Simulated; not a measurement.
Results of a calculation; reference values are marked as such.
Lr II, configuration [Rn] 5f14 7s1 7f1 (not the ground configuration).

Code: a radial shooting solver on a logarithmic mesh with Libxc functionals. Model: scalar-relativistic Kohn-Sham, PBEsol, spin-polarised, spherical densities, finite nucleus; open shells are filled with parallel spins first (spin-orbit coupling, left out, can overturn this in heavy ions); Fermi nuclear charge, rms radius 5.95 fm (estimated from 0.836 A^(1/3) + 0.57 fm).

Energy parts (hartree):
part                       energy
total                 -37482.8585
kinetic                46586.5629
electron-nucleus      -97161.2819
Hartree                13665.0558
exchange-correlation    -573.1952

Orbitals (lengths in bohr, moments of r in powers of bohr; <r^-3> diverges for s and p1/2; r(90%) holds 90 % of the orbital's charge):
\begin{tabular}{lrrrr}
orbital & occ. & eigenvalue (hartree) & r(90%) & <r^-3> \\ \hline
1s up & 1 & -5648.892 & 0.0215 & - \\
1s down & 1 & -5648.892 & 0.0215 & - \\
2s up & 1 & -1105.740 & 0.0754 & - \\
2s down & 1 & -1105.740 & 0.0754 & - \\
2p up & 3 & -876.1370 & 0.0761 & 78080 \\
2p down & 3 & -876.1367 & 0.0761 & 78080 \\
3s up & 1 & -289.2393 & 0.183 & - \\
3s down & 1 & -289.2391 & 0.183 & - \\
3p up & 3 & -227.0735 & 0.196 & 19820 \\
3p down & 3 & -227.0734 & 0.196 & 19820 \\
3d up & 5 & -182.3240 & 0.186 & 1955 \\
3d down & 5 & -182.3239 & 0.186 & 1955 \\
4s up & 1 & -78.67792 & 0.380 & - \\
4s down & 1 & -78.67767 & 0.380 & - \\
4p up & 3 & -58.47310 & 0.420 & 5526 \\
4p down & 3 & -58.47280 & 0.420 & 5526 \\
4d up & 5 & -41.42094 & 0.444 & 507.6 \\
4d down & 5 & -41.42061 & 0.444 & 507.6 \\
4f up & 7 & -24.50803 & 0.443 & 117.9 \\
4f down & 7 & -24.50776 & 0.443 & 117.9 \\
5s up & 1 & -18.79712 & 0.753 & - \\
5s down & 1 & -18.79688 & 0.753 & - \\
5p up & 3 & -12.24830 & 0.866 & 1466 \\
5p down & 3 & -12.24803 & 0.866 & 1466 \\
5d up & 5 & -6.32153 & 1.02 & 114.0 \\
5d down & 5 & -6.32102 & 1.02 & 114.0 \\
5f up & 7 & -0.94836 & 1.57 & 14.76 \\
5f down & 7 & -0.94609 & 1.56 & 14.81 \\
6s up & 1 & -3.11631 & 1.67 & - \\
6s down & 1 & -3.11414 & 1.66 & - \\
6p up & 3 & -1.61233 & 2.17 & 219.1 \\
6p down & 3 & -1.60473 & 2.15 & 221.5 \\
7s up & 1 & -0.59933 & 4.28 & - \\
7s down & 0 & -0.55699 & 4.24 & - \\
7f up & 1 & -0.07005 & 19.7 & 0.04358 \\
\end{tabular}

The highest occupied level is 7f up at -1.906 eV. The configuration is held as typed, so some empty levels lie below it. Spin moment in Bohr magnetons: 2.

Cost: the calculation behind this took 0.48 s of wall time on one thread (processor not recorded).
